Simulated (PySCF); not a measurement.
C2H10GaNO (SMILES CNC.[OH][GaH2]), singlet, geometry from GFN2-xTB (such geometries of metal compounds can be far from the true shape) (in this run its highest filled SCF level lies above zero, so its values depend strongly on the basis, on diffuse functions most of all), atoms displaced at random by about 0.03 Å a coordinate; PBE/STO-3G, gradient (PySCF).

The PySCF input:
```python
from pyscf import gto, scf, dft

mol = gto.M(
    atom='''
Ga   -0.17861998   -0.50369493   -0.83577190
H     1.28136882   -1.16830224   -0.94379278
H    -1.39817065   -1.36244305   -0.71565239
O    -0.29732736    1.05484905   -1.60081793
H    -0.33872008    1.39220221   -2.46786037
C     1.26879753    0.92829234    1.43728510
N    -0.07762191    0.37668707    1.13058943
C    -0.47418542   -0.51358642    2.18651201
H     1.35323996    1.51333621    2.29149706
H     1.99946885    0.15345178    1.47006275
H     1.51448980    1.58801620    0.50862236
H    -0.62546844    1.11902310    1.03481337
H    -0.49451436    0.04766257    3.12913423
H     0.22023618   -1.34769896    2.21724627
H    -1.49294352   -0.91169276    1.97377475
''',
    basis='sto-3g',
    verbose=4,
)

mf = dft.RKS(mol)
mf.xc = 'pbe'
mf.grids.level = 1
mf.kernel()
g = mf.nuc_grad_method()
g.grid_response = False
grad = g.kernel()
```

Problem. What does PySCF print? Leave out banner, timings and long lists.

Solution. 
```
PySCF version 2.14.0

[INPUT] verbose = 4
[INPUT] num. atoms = 15
[INPUT] num. electrons = 68
[INPUT] charge = 0
[INPUT] spin (= nelec alpha-beta = 2S) = 0
[INPUT] symmetry False subgroup None
[INPUT] Mole.unit = angstrom
[INPUT] Symbol           X                Y                Z      unit          X                Y                Z       unit  Magmom
[INPUT]  1 Ga    -0.178619980000  -0.503694930000  -0.835771900000 AA   -0.337542842575  -0.951845468032  -1.579379993607 Bohr   0.0
[INPUT]  2 H      1.281368820000  -1.168302240000  -0.943792780000 AA    2.421436134357  -2.207771264316  -1.783509872542 Bohr   0.0
[INPUT]  3 H     -1.398170650000  -1.362443050000  -0.715652390000 AA   -2.642159603905  -2.574644224817  -1.352387017490 Bohr   0.0
[INPUT]  4 O     -0.297327360000   1.054849050000  -1.600817930000 AA   -0.561867279740   1.993375807258  -3.025107462993 Bohr   0.0
[INPUT]  5 H     -0.338720080000   1.392202210000  -2.467860370000 AA   -0.640088184091   2.630880886914  -4.663580212968 Bohr   0.0
[INPUT]  6 C      1.268797530000   0.928292340000   1.437285100000 AA    2.397679839225   1.754218286132   2.716075201918 Bohr   0.0
[INPUT]  7 N     -0.077621910000   0.376687070000   1.130589430000 AA   -0.146684151166   0.711835396965   2.136504382028 Bohr   0.0
[INPUT]  8 C     -0.474185420000  -0.513586420000   2.186512010000 AA   -0.896080576062  -0.970537675096   4.131908866972 Bohr   0.0
[INPUT]  9 H      1.353239960000   1.513336210000   2.291497060000 AA    2.557252905217   2.859790971287   4.330301858646 Bohr   0.0
[INPUT] 10 H      1.999468850000   0.153451780000   1.470062750000 AA    3.778448521099   0.289981837527   2.778015983425 Bohr   0.0
[INPUT] 11 H      1.514489800000   1.588016200000   0.508622360000 AA    2.861970940447   3.000915699373   0.961156961230 Bohr   0.0
[INPUT] 12 H     -0.625468440000   1.119023100000   1.034813370000 AA   -1.181964051159   2.114647186062   1.955513859338 Bohr   0.0
[INPUT] 13 H     -0.494514360000   0.047662570000   3.129134230000 AA   -0.934496705065   0.090069203693   5.913206701702 Bohr   0.0
[INPUT] 14 H      0.220236180000  -1.347698960000   2.217246270000 AA    0.416186062920  -2.546781932761   4.189988201013 Bohr   0.0
[INPUT] 15 H     -1.492943520000  -0.911692760000   1.973774750000 AA   -2.821254372244  -1.722849626149   3.729893709082 Bohr   0.0

nuclear repulsion = 393.028281305759
number of shells = 30
number of NR pGTOs = 144
number of NR cGTOs = 48
basis = sto-3g
ecp = {}

******** <class 'pyscf.dft.rks.RKS'> ********
method = RKS
initial guess = minao
damping factor = 0
level_shift factor = 0
DIIS = <class 'pyscf.scf.diis.CDIIS'>
diis_start_cycle = 1
diis_space = 8
diis_damp = 0
SCF conv_tol = 1e-09
SCF conv_tol_grad = None
SCF max_cycles = 50
direct_scf = True
direct_scf_tol = 1e-13
XC library pyscf.dft.libxc version 7.1.2
    S. Lehtola, C. Steigemann, M. J. T. Oliveira, and M. A. L. Marques,  SoftwareX 7, 1–5 (2018)
XC functionals = pbe
    J. P. Perdew, K. Burke, and M. Ernzerhof,  Phys. Rev. Lett. 77, 3865 (1996)
    J. P. Perdew, K. Burke, and M. Ernzerhof,  Phys. Rev. Lett. 78, 1396 (1997)
    J. P. Perdew, K. Burke, and M. Ernzerhof,  Phys. Rev. Lett. 77, 3865 (1996)
    J. P. Perdew, K. Burke, and M. Ernzerhof,  Phys. Rev. Lett. 78, 1396 (1997)
radial grids:
    Treutler-Ahlrichs [JCP 102, 346 (1995); DOI:10.1063/1.469408] (M4) radial grids

becke partition: Becke, JCP 88, 2547 (1988); DOI:10.1063/1.454033
pruning grids: <function nwchem_prune>
grids dens level: 1
symmetrized grids: False
atomic radii adjust function: <function treutler_atomic_radii_adjust>
small_rho_cutoff = 0
Set gradient conv threshold to 3.16228e-05
Initial guess from minao.
tot grids = 52800
init E= -2109.33797308613
  HOMO = -0.452071570169317  LUMO = -0.23749116783811  gap/eV = 5.83903
cycle= 1 E= -2110.7772392732  delta_E= -1.44  |g|= 0.773  |ddm|= 4.45
  HOMO = 0.33243546125024  LUMO = 0.342993178289648  gap/eV = 0.28729
cycle= 2 E= -2060.22233205594  delta_E= 50.6  |g|= 7.81  |ddm|= 12.5
  HOMO = 0.201675079794841  LUMO = 0.227999595237347  gap/eV = 0.71633
cycle= 3 E= -2110.4075131935  delta_E= -50.2  |g|= 1.51  |ddm|=   12
  HOMO = 0.223385652138759  LUMO = 0.226640012264548  gap/eV = 0.08856
cycle= 4 E= -2107.1551748807  delta_E= 3.25  |g|= 3.78  |ddm|= 5.41
  HOMO = 0.17106648896596  LUMO = 0.191564957396174  gap/eV = 0.55779
cycle= 5 E= -2110.93323490313  delta_E= -3.78  |g|= 0.654  |ddm|= 5.04
  HOMO = 0.14021511996721  LUMO = 0.164770981971709  gap/eV = 0.66820
cycle= 6 E= -2111.05148074429  delta_E= -0.118  |g|= 0.071  |ddm|=    1
  HOMO = 0.125846521781241  LUMO = 0.164217354399138  gap/eV = 1.04412
cycle= 7 E= -2111.05108692966  delta_E= 0.000394  |g|= 0.0869  |ddm|= 0.249
  HOMO = 0.119035961254769  LUMO = 0.158935034158027  gap/eV = 1.08571
cycle= 8 E= -2111.05354256321  delta_E= -0.00246  |g|= 0.014  |ddm|= 0.139
  HOMO = 0.116962060923671  LUMO = 0.158655377307141  gap/eV = 1.13453
cycle= 9 E= -2111.05359487084  delta_E= -5.23e-05  |g|= 0.00857  |ddm|= 0.0516
  HOMO = 0.117394452895729  LUMO = 0.158679188478428  gap/eV = 1.12341
cycle= 10 E= -2111.05362211584  delta_E= -2.72e-05  |g|= 0.00151  |ddm|= 0.0147
  HOMO = 0.11757941364373  LUMO = 0.158697270248147  gap/eV = 1.11887
cycle= 11 E= -2111.05362305795  delta_E= -9.42e-07  |g|= 0.000297  |ddm|= 0.00434
  HOMO = 0.117575756140311  LUMO = 0.158708631677962  gap/eV = 1.11928
cycle= 12 E= -2111.05362307978  delta_E= -2.18e-08  |g|= 0.000152  |ddm|= 0.000472
  HOMO = 0.117564830946432  LUMO = 0.15870722450869  gap/eV = 1.11954
cycle= 13 E= -2111.05362308823  delta_E= -8.45e-09  |g|= 4.86e-06  |ddm|= 0.000301
  HOMO = 0.117564942717354  LUMO = 0.158707323701886  gap/eV = 1.11954
cycle= 14 E= -2111.05362308824  delta_E= -1.36e-11  |g|= 2.1e-06  |ddm|= 1.24e-05
  HOMO = 0.117563656940015  LUMO = 0.158707026134124  gap/eV = 1.11957
Extra cycle  E= -2111.05362308821  delta_E= 3e-11  |g|= 8.43e-06  |ddm|= 1.93e-05
converged SCF energy = -2111.05362308821

******** <class 'pyscf.grad.rks.Gradients'> for <class 'pyscf.dft.rks.RKS'> ********
unit = Eh/Bohr
grid_response = False
--------------- RKS gradients ---------------
         x                y                z
0 Ga     0.0067801924    -0.0035610773     0.0659966531
1 H     0.0458827033    -0.0301805421    -0.0131328847
2 H    -0.0426530860    -0.0353295339    -0.0070573406
3 O    -0.0113969204     0.0818549124    -0.1541191051
4 H     0.0009779479    -0.0120972400     0.0865675284
5 C    -0.0180197111    -0.0273370481     0.0980102501
6 N    -0.1088178513     0.1100931077     0.0522432398
7 C     0.0455261595     0.0237655426    -0.0306150266
8 H     0.0051860605    -0.0347991623    -0.0564218509
9 H    -0.0202393235     0.0287700855    -0.0005620508
10 H     0.0029475418     0.0179494275    -0.0309372240
11 H     0.1096860753    -0.1317842983     0.0110197907
12 H    -0.0007604595     0.0016041046    -0.0151892235
13 H    -0.0111733575     0.0123049139    -0.0038049880
14 H    -0.0038586765    -0.0007690264    -0.0015253369
----------------------------------------------
```
